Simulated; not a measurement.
Values are calculated unless marked as measured or tabulated.
All-electron atom: Zr I in [Kr] 4d2 5s2. Level of theory: scalar-relativistic Kohn-Sham, PBEsol, spin-unpolarised, spherical densities, point nucleus (a radial shooting solver on a logarithmic mesh with Libxc functionals).

Unscreened Slater integrals over Kohn-Sham orbitals (cm^-1).

F0(4d,4d): 87942
F2(4d,4d): 42011
F4(4d,4d): 26753
F0(4d,5s): 62600
G2(4d,5s): 16959
F0(4d,4p): 107270
F2(4d,4p): 48035
G1(4d,4p): 57257
G3(4d,4p): 34421
F0(4d,4s): 110650
G2(4d,4s): 38660
F0(5s,5s): 53402
F0(5s,4p): 67731
G1(5s,4p): 4384.1
F0(5s,4s): 68456
G0(5s,4s): 2695.2
F0(4p,4p): 144510
F2(4p,4p): 75807
F0(4p,4s): 152780
G1(4p,4s): 103040
F0(4s,4s): 162810

Derived for the open shells (J is the average intra-shell exchange parameter used in DFT+U). 4d: Racah B = F2/49 - 5 F4/441 = 554.0 cm^-1, C = 35 F4/441 = 2123 cm^-1, C/B = 3.83, F4/F2 = 0.637, J = (F2 + F4)/14 = 4912 cm^-1.

Time and hardware: the calculation behind this needed 0.12 s of wall time on one thread (processor not recorded).
